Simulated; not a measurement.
```yaml
crystal:
  periodic: [false, false, false]
  atoms:
    - {symbol: Ag, position_ang: [1.829151, 0.274449, -0.479921]}
    - {symbol: Ag, position_ang: [-0.740322, 0.512253, -1.608076]}
    - {symbol: Te, position_ang: [0.571962, -2.099835, -1.244418]}
    - {symbol: Te, position_ang: [0.193657, 2.505824, 0.004995]}
    - {symbol: Te, position_ang: [-0.100074, -1.742839, 1.682341]}
    - {symbol: Te, position_ang: [-1.567484, 0.711429, 1.742265]}
basis:
  gaussian: {orbitals: def2-mTZVP}
total_charge: 1
magnetization: {spin_polarized: true, initial_magnetization: 1}
hamiltonian: {xc: {name: wB97X-V}}
output: {forces: true}
```

```sh
$ dft run in.yaml --threads 4 --pin off --events-out ev --progress --plain --max-ram 4787MiB
```

Q: Does this run fit into the memory that it is given?

A: No. It has 210 basis functions, and the program plans for 6 GiB where 5 GiB are given.

Cost: the run behind this (6 atoms in its input) lasted 2.8 s of wall time on 4 threads of Arm Neoverse V2. The host was shared with other jobs. The program was a development build.
